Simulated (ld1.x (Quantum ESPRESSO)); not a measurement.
## Pseudopotential generation for tantalum (Ta): TM, PBEsol, scalar-relativistic.

| Quantity | Value |
| --- | --- |
| Element | tantalum |
| Generator | ld1.x (Quantum ESPRESSO) 7.5 |
| Type | norm-conserving Troullier–Martins (Kleinman–Bylander form) |
| Functional | PBEsol |
| Relativity | scalar-relativistic |
| Frozen core | [Kr] 4d10 4f14 5s2 |
| Valence charge | 11 |
| Reference configuration | 5p6 5d4 6s1 6p0 |
| Partial waves | 6s (bound): rc 2.70 bohr; 5p (bound): rc 1.50 bohr; 5d (bound): rc 2.75 bohr |
| Local potential | all-electron potential smoothed inside 1.35 bohr (lloc = -2) |
| Core correction | a·sin(br)/r model core inside 1.35 bohr |

Calculated quality:

```
Cutoffs needed      : 70 Ry and 100 Ry (the cutoffs (Ry, on a coarse ladder) from which the occupation-weighted sum of valence levels, in a spherical-Bessel basis at the reference potential, stays within 10 and 1 mRy of its value at 400 Ry)
Ghost test          : ghost state, extra bound levels that the all-electron valence spectrum of the same l lacks: s at -72.3 eV; a true bound ghost makes a file unfit for plane-wave use (spherical-Bessel basis up to 400 Ry, 20 bohr box)
Configuration tests : 1 of 7 tests not solved or not reliable; not counted: 5p5 5d3 6s2 6p0 (solver errors, printed error -890 eV)
```

Generation and tests took about 2.1 s on one core of a shared server CPU.
